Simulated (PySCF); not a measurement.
Isomers of C9H10, from PySCF, PBE0-D3(BJ)/def2-SVP geometry optimisation, gas phase. One conformer each, no zero-point energy, no frequencies.

Question: Which isomer lies lowest at this level?
A. `[CH2:1]=[CH:2][CH2:3][c:4]1[cH:5][cH:6][cH:7][cH:8][cH:9]1` with C1–C2–C3–C4 -120°, C2–C3–C4–C5 51°: A = 4213, B = 985.2, C = 833.0 MHz, dipole 0.16 D
B. `C1(/C(=C)CC1)=C(/C#C)C`: A = 2392, B = 1403, C = 899.2 MHz, dipole 0.84 D
C. `C#C[C@@]1(C)[C@@H]2[C@@H]3C[C@H]1[C@@H]32`: A = 3203, B = 1531, C = 1317 MHz, dipole 0.76 D
D. `[CH3:1][C:2]1=[CH:3]/[CH:4]=[CH:5]\[CH:6]=[CH:7]/[CH:8]=[CH:9]\1` with C2–C3–C4–C5 -56°, C4–C5–C6–C7 54°, C6–C7–C8–C9 -55°, C1–C2–C9–C8 -125°: A = 2540, B = 1552, C = 1108 MHz, dipole 0.38 D
E. `[CH:1]#[C:2][C:3]#[C:4][C@@H:5]([CH:6]=[CH2:7])[CH2:8][CH3:9]` with C4–C5–C6–C7 -119°, C4–C5–C8–C9 173°: A = 3091, B = 713.5, C = 599.1 MHz, dipole 1.23 D
F. `[CH2:1]=[CH:2][c:3]1[cH:4][cH:5][cH:6][c:7]([CH3:8])[cH:9]1` with C1–C2–C3–C4 0°: A = 3527, B = 1124, C = 857.1 MHz, dipole 0.57 D

Answer: F. That is 3-methylstyrene, `C=Cc1cccc(C)c1`, 5.1 kcal/mol below the next.

| SMILES | mapped SMILES | E (Eh) | relative (kcal/mol) | relative (kJ/mol) | dipole (D) |
| --- | --- | --- | --- | --- | --- |
| C=Cc1cccc(C)c1 | [CH2:1]=[CH:2][c:3]1[cH:4][cH:5][cH:6][c:7]([CH3:8])[cH:9]1 | -348.30998 | 0.0 | 0.0 | 0.57 |
| C=CCc1ccccc1 | [CH2:1]=[CH:2][CH2:3][c:4]1[cH:5][cH:6][cH:7][cH:8][cH:9]1 | -348.30180 | 5.1 | 21.5 | 0.16 |
| CC1=C/C=C\C=C/C=C\1 | [CH3:1][C:2]1=[CH:3]/[CH:4]=[CH:5]\[CH:6]=[CH:7]/[CH:8]=[CH:9]\1 | -348.24749 | 39.2 | 164.1 | 0.38 |
| C#C/C(C)=C1/CCC1=C | [CH:1]#[C:2]/[C:3]([CH3:4])=[C:5]1/[CH2:6][CH2:7][C:8]1=[CH2:9] | -348.18977 | 75.4 | 315.6 | 0.84 |
| C#C[C@@]1(C)[C@@H]2[C@@H]3C[C@H]1[C@@H]32 | [CH:1]#[C:2][C@@:3]1([CH3:4])[C@@H:5]2[C@@H:6]3[CH2:7][C@H:8]1[C@H:9]23 | -348.16386 | 91.7 | 383.6 | 0.76 |
| C#CC#C[C@@H](C=C)CC | [CH:1]#[C:2][C:3]#[C:4][C@@H:5]([CH:6]=[CH2:7])[CH2:8][CH3:9] | -348.15725 | 95.8 | 401.0 | 1.23 |

As drawn, the lowest has an aromatic ring, which the highest lacks; the highest has a C≡C bond, which the lowest lacks.

Cost: 6 timed runs behind this (PBE0-D3(BJ)/def2-SVP geometry optimisation; inputs of 19 atoms) took 51 s to 5 min of wall time each (median 1.7 min), on one thread of Arm Neoverse V1 or Arm Neoverse V2 (where recorded). Some hosts were shared with other jobs, which can slow a run.
